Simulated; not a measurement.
Values are calculated unless marked as measured or tabulated.
All-electron atom: Ra79+ in [He] 2s2 2p5 (the NIST ground configuration). Level of theory: scalar-relativistic Kohn-Sham, PBE, spin-polarised, spherical densities, finite nucleus; open shells are filled with parallel spins first (spin-orbit coupling, left out, can overturn this in heavy ions); Fermi nuclear charge, rms radius 5.7211 fm (a radial shooting solver on a logarithmic mesh with Libxc functionals).

Radial electron density D(r) = 4 pi r^2 rho(r):

r (bohr),D(r) (e/bohr),spin D(r)
0.001598,31.37,0.00383
0.001921,39.28,0.00780
0.002309,48.61,0.0152
0.002797,59.80,0.0295
0.003362,71.69,0.0545
0.004074,84.76,0.102
0.004897,97.07,0.182
0.005886,108.0,0.321
0.007132,116.4,0.569
0.008573,120.3,0.966
0.01039,118.9,1.64
0.01249,112.6,2.64
0.01501,103.3,4.12
0.01819,94.20,6.26
0.02186,90.27,8.88
0.02649,94.36,12.0
0.03184,105.3,14.8
0.03827,117.3,16.8
0.04637,121.6,17.0
0.05574,110.8,15.0
0.06753,84.23,11.2
0.08118,52.72,6.93
0.09758,25.95,3.42
0.1182,9.131,1.22
0.1421,2.369,0.324
0.1722,0.3745,0.0529
0.207,0.03876,0.00567

D(r) has 2 maxima, at r = 0.00899, 0.0449 bohr, and minima at 0.0220 bohr, inside which lie 2.06 electrons.

Cost: the run behind this took 0.08 s of wall time on one thread (processor not recorded).
